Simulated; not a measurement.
Polarisability of the rubidium ion Rb2+, [Ar] 3d10 4s2 4p5, at imaginary frequency. Calculated with a radial shooting solver on a logarithmic mesh with Libxc functionals: scalar-relativistic Kohn-Sham, LB94 model potential, spin-polarised, spherical densities, finite nucleus; open shells are filled with parallel spins first (spin-orbit coupling, left out, can overturn this in heavy ions); Fermi nuclear charge, rms radius 4.2036 fm. Response by self-consistent Sternheimer equations with the Hartree and adiabatic LDA kernel, the relativistic mass of each level held fixed and spin-orbit coupling left out.

| w (hartree) | alpha1(iw) (bohr^3) |
|---|---|
| 0.00266 | 6.614 |
| 0.0143 | 6.613 |
| 0.0360 | 6.605 |
| 0.0697 | 6.579 |
| 0.118 | 6.513 |
| 0.186 | 6.370 |
| 0.280 | 6.085 |
| 0.413 | 5.571 |
| 0.605 | 4.741 |
| 0.892 | 3.603 |
| 1.35 | 2.352 |
| 2.12 | 1.290 |
| 3.59 | 0.5966 |
| 6.94 | 0.2306 |
| 17.5 | 0.05874 |

Static values: alpha1 = 6.614 bohr^3 (0.9801 angstrom^3; uncoupled 10.42). C6 = 32.86, triple-dipole C9 = 158.8 atomic units. One-pole (London) frequency 4 C6 / (3 alpha1^2) = 1.001 hartree, against 1.473 for minus the highest occupied eigenvalue.

Time and hardware: the run behind this took 3.5 s on one thread (processor not recorded).
